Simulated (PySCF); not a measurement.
All of these have the formula C4H5BCl2. Method used: TDDFT B3LYP/def2-SVPD, vertical, gas phase, core orbitals frozen in the response (PySCF). Geometries: PBE0-D3(BJ)/def2-SVP; one conformer of each isolated species. Triplets are in the Tamm–Dancoff approximation. 'Strongest' means the level of largest summed f among the lowest 10 singlets; it needn't be the same kind of state in each.

Question: Rank by computed lowest triplet energy, highest first.
A. `ClB(Cl)[C@]12C[C@H]1C2`
B. `C=C/C=C/B(Cl)Cl`
C. `CCC#CB(Cl)Cl`
D. `C(=C=CC)B(Cl)Cl`

Answer: A (4.45 eV), C (3.95 eV), D (3.74 eV), B (2.68 eV).

```json
{"SMILES": "ClB(Cl)[C@]12C[C@H]1C2", "T1 (eV)": "4.45", "strongest (eV)": "5.58", "f (S1)": "0.314", "gap (eV)": "6.07", "S1 (eV)": "5.58", "α (au)": "86.2", "S1 mainly": "H→L (98%)"}
{"SMILES": "CCC#CB(Cl)Cl", "T1 (eV)": "3.95", "strongest (eV)": "7.28", "f (S1)": "0.000", "gap (eV)": "5.57", "S1 (eV)": "4.22", "α (au)": "95.6", "S1 mainly": "H→L (99%)"}
{"SMILES": "CC=C=CB(Cl)Cl", "T1 (eV)": "3.74", "strongest (eV)": "5.49", "f (S1)": "0.000", "gap (eV)": "5.30", "S1 (eV)": "4.06", "α (au)": "97.3", "S1 mainly": "H→L (99%)"}
{"SMILES": "C=C/C=C/B(Cl)Cl", "T1 (eV)": "2.68", "strongest (eV)": "4.57", "f (S1)": "0.725", "gap (eV)": "4.54", "S1 (eV)": "4.57", "α (au)": "105.2", "S1 mainly": "H→L (96%)"}
```

H and L stand for HOMO and LUMO.

Time and hardware: 4 timed runs behind this (TDDFT B3LYP/def2-SVPD; inputs of 12 atoms) needed 54 s to 4.4 min of wall time each, on one thread of various Arm Neoverse processors. The hosts were shared, so the times are rough.
